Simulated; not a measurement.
Exchange energies: the exact (Fock) value of the Kohn-Sham orbitals and density-functional approximations, as 100 (|E| - |E exact|)/|E exact|, negative where the magnitude is too small. Species: Er32+ [Kr]; Pa30+ [Kr] 4d10 4f14 5s1; Mg8+ [He] 2s2. Calculated with a radial shooting solver on a logarithmic mesh with Libxc functionals: non-relativistic Kohn-Sham, exchange-only LDA, spin-polarised, spherical densities, point nucleus. Every spin shell is full or empty, so the densities are truly spherical. Functionals are evaluated on that one density, not self-consistently.

| functional | Er32+ | Pa30+ | Mg8+ |
|---|---|---|---|
| exact (hartree) | -216.401 | -393.144 | -9.19282 |
| LDA | -4.88 | -3.94 | -12.55 |
| B88 | +0.05 | -0.04 | -0.11 |
| PBEsol | -2.26 | -1.90 | -5.16 |
| PW86 | -0.22 | -0.51 | +0.76 |
| WC | -0.86 | -0.76 | -2.93 |
| AM05 | -4.50 | -3.68 | -9.93 |
| SOGGA | -2.28 | -1.91 | -5.30 |
| B86b | -0.01 | -0.12 | -0.05 |
| APBE | +0.30 | +0.12 | +0.64 |
| r2SCAN | -0.15 | -0.30 | -0.50 |
| TASK | -2.18 | -1.79 | -3.21 |

Cost: 3 timed runs behind this took 0.08 to 0.23 s of wall time each, on one thread (processor not recorded).
